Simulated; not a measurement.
The aim was a calculation of HBe, charge +1, singlet, geometry from GFN2-xTB (such geometries of metal compounds can be far from the true shape) with SVWN5/3-21G.

Input for the program:
Input:
```yaml
crystal:
  periodic: [true, true, true]
  atoms:
    - {symbol: Be, position_ang: [-0.00000000, -0.00000000, -0.27954705]}
    - {symbol: H, position_ang: [0.00000000, 0.00000000, 1.11818818]}
basis:
  gaussian:
    orbitals: 3-21G.json
hamiltonian:
  xc: {name: SVWN5}
total_charge: 1
```
The basis file holds 3-21G in the JSON format of the Basis Set Exchange.

It wrote (shortened):

```
Error: YAML parse error: error: line 2 column 3: crystal: missing field `lattice` (a structure is typed as `lattice` and `atoms`, a molecule's as `atoms` in Å alone, or read from a run's directory, `checkpoint`)
 --> <input>:2:3
  |
1 | crystal:
2 |   periodic: [true, true, true]
  |   ^ crystal: missing field `lattice` (a structure is typed as `lattice` and `atoms`, a molecule's as `atoms` in Å alone, or read from a run's directory, `checkpoint`)
3 |   atoms:
4 |     - {symbol: Be, position_ang: [-0.00000000, -0.00000000, -0.2795…
  |
```

Problem. Diagnose this run.

Solution. periodic was left true beside a Gaussian basis. The program stops before any SCF cycle: `Error: YAML parse error: error: line 2 column 3: crystal: missing field 'lattice' (a structure is typed as 'lattice' and 'atoms', a molecule's as 'atoms' in Å alone, or read from a run's directory, 'checkpoint')`. Mend: periodic: [false, false, false].
```diff
 crystal:
-  periodic: [true, true, true]
+  periodic: [false, false, false]
   atoms:
```
The mended run converges to -14.61958 Eh.
